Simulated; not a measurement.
Species: Br I. Configuration: [Ar] 3d10 4s2 4p5. Calculated with a radial shooting solver on a logarithmic mesh with Libxc functionals: scalar-relativistic Kohn-Sham, PBEsol, spin-polarised, spherical densities, point nucleus; open shells are filled with parallel spins first.

Normalised radial functions P(r) = r R(r), r in bohr:

r,3p down,3d down,4s down
0.002827,0.0045,0.0000,0.0481
0.003682,0.0072,0.0000,0.0601
0.004833,0.0119,0.0001,0.0749
0.006343,0.0195,0.0002,0.0920
0.008326,0.0319,0.0004,0.1109
0.01093,0.0516,0.0009,0.1301
0.01434,0.0826,0.0018,0.1470
0.01868,0.1282,0.0038,0.1570
0.02452,0.1971,0.0081,0.1546
0.03218,0.2937,0.0166,0.1313
0.04224,0.4195,0.0335,0.0794
0.05544,0.5657,0.0656,-0.0043
0.07277,0.7041,0.1235,-0.1118
0.09552,0.7792,0.2216,-0.2156
0.1244,0.7162,0.3694,-0.2675
0.1633,0.4370,0.5822,-0.2175
0.2143,-0.0746,0.8410,-0.0390
0.2813,-0.7118,1.0958,0.2158
0.3692,-1.2461,1.2670,0.4078
0.4846,-1.4445,1.2782,0.3804
0.631,-1.2561,1.1177,0.0947
0.8283,-0.8255,0.8282,-0.3520
1.087,-0.4013,0.5096,-0.7331
1.427,-0.1378,0.2526,-0.8702
1.873,-0.0309,0.0960,-0.7386
2.459,-0.0041,0.0262,-0.4672
3.201,-0.0003,0.0050,-0.2240
4.202,0.0000,0.0005,-0.0748
5.516,0.0000,0.0000,-0.0166
7.24,0.0000,0.0000,-0.0022

3p down: eigenvalue -173.19 eV, 1 radial node at r = 0.207 bohr, <r> = 0.564 bohr, 90 % of the charge inside 0.862 bohr. 3d down: eigenvalue -66.628 eV, 0 radial nodes, <r> = 0.590 bohr, 90 % of the charge inside 0.973 bohr. 4s down: eigenvalue -19.716 eV, 3 radial nodes at r = 0.0548, 0.224, 0.671 bohr, <r> = 1.67 bohr, 90 % of the charge inside 2.50 bohr.

The calculation behind this took 0.21 s on one thread (processor not recorded).
